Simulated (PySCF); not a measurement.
Positional isomers: azulene hydroxy+boryl. Isolated molecules, 0 K electronic values unless said otherwise. One relaxed conformer stands for each flexible species; it need not be the lowest. Strings in code marks are SMILES.

These are ωB97X-D3(BJ)/def2-TZVP // PBE0-D3(BJ)/def2-SVP in PySCF 2.14.0 values and carry that method's errors. Delta-SCF ions had no search for a lower state. Excitations are Tamm–Dancoff values on a coarser integration grid. The basis has no diffuse functions, so Rydberg states are missing or too high.

```
species                brightest of the four lowest singlets (TDA) (eV)  S1–T1 gap (TDA) (eV)  vertical ionisation energy (Delta-SCF) (eV)  HOMO (eV)  HOMO–LUMO gap (eV)  S1 oscillator strength
---------------------  ------------------------------------------------  --------------------  -------------------------------------------  ---------  ------------------  ----------------------
`Bc1c(O)cccc2cccc1-2`                                              5.11                  0.61                                         7.01          ?                7.05                       ?
`Bc1cc2ccc(O)ccc-2c1`                                                 ?                  0.44                                         7.38      -7.81                7.10                   0.011
`Bc1cc2cccc(O)cc-2c1`                                              5.13                  0.67                                         7.12          ?                6.42                   0.028
`Bc1ccc(O)cc2cccc1-2`                                              4.88                     ?                                         7.15      -7.52                6.50                       ?
```

Question: Fill in the missing entries.

Answer: 
- `Bc1c(O)cccc2cccc1-2`, HOMO (eV): -7.37
- `Bc1c(O)cccc2cccc1-2`, S1 oscillator strength: 0.027
- `Bc1cc2ccc(O)ccc-2c1`, brightest of the four lowest singlets (TDA) (eV): 5.24
- `Bc1cc2cccc(O)cc-2c1`, HOMO (eV): -7.50
- `Bc1ccc(O)cc2cccc1-2`, S1–T1 gap (TDA) (eV): 0.62
- `Bc1ccc(O)cc2cccc1-2`, S1 oscillator strength: 0.032
